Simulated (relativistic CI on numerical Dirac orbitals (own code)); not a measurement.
**What each ingredient does to the levels of At XLVI**

Base calculation: Dirac-Coulomb-Breit CI, KLI orbitals optimised for each configuration, QED by a radiative potential, unscaled Slater integrals.

CI space (outside the closed core [Ar] 3d10): 4s²4p⁶4d⁴, 4s²4p⁶4d³4f, 4s²4p⁵4d⁵, 4s4p⁶4d⁵, 4s4p⁶4d⁴4f, 4s²4p⁶4d³5s, 4s²4p⁶4d³5d, 4s²4p⁶4d³5g, 4p⁶4d⁶, 4p⁵4d⁷, 4s²4p⁶4d²5s², 4s²4p⁶4d4f5s², 4s4p⁶4d²4f5s², 4s²4p⁶4d5s²5d. Double excitations out of closed p, d and f shells are left out; levels of such configurations are missing from the list, as are those of other unlisted configurations, and high levels can miss mixing partners.

Variants: (1) valence Slater integrals scaled by 0.9; (2) QED terms removed. Shifts of the energy above 4s²4p⁶4d⁴ ³P0, in cm⁻¹, for the lowest level and the first level of each name with at least 55 % of one term (blank where a level changes its place among those of its configuration and J or its character, or is not in the variant):

```tsv
Level	Base	Δ(1)	Δ(2)
4s²4p⁶4d⁴ ³P0	0	0	0
4s²4p⁶4d⁴ ⁵D1	271012	+3666	-729
4s²4p⁶4d⁴ ⁵D0	577530	+3773	-1443
4s²4p⁶4d⁴ ³H5	617060	-594	-1450
4s²4p⁶4d⁴ ³G5	932902	-1113	-2175
4s²4p⁶4d⁴ ¹S0	1000156	-8289	-2115
4s²4p⁶4d⁴ ³P1	1029322	-10568	-2155
4s²4p⁶4d⁴ ¹G4	1035786	-11629	-2159
```

At this charge energies of transitions that change n are usually good to better than 1 %, and those within a shell (Δn = 0) to a few per cent.

Ionisation energy from the two ground configurations alone: base 2373.11 eV. The NIST ASD value (theoretical) is 2373 eV.

LS names give the leading component of a level, which can be under half, so a name can repeat, a term be missing and a line seem to break the LS rules.

Run times: 3 timed runs behind this took 0.94 to 1.3 s of wall time each, on one thread of Arm Neoverse V2. The hosts were shared with other jobs.
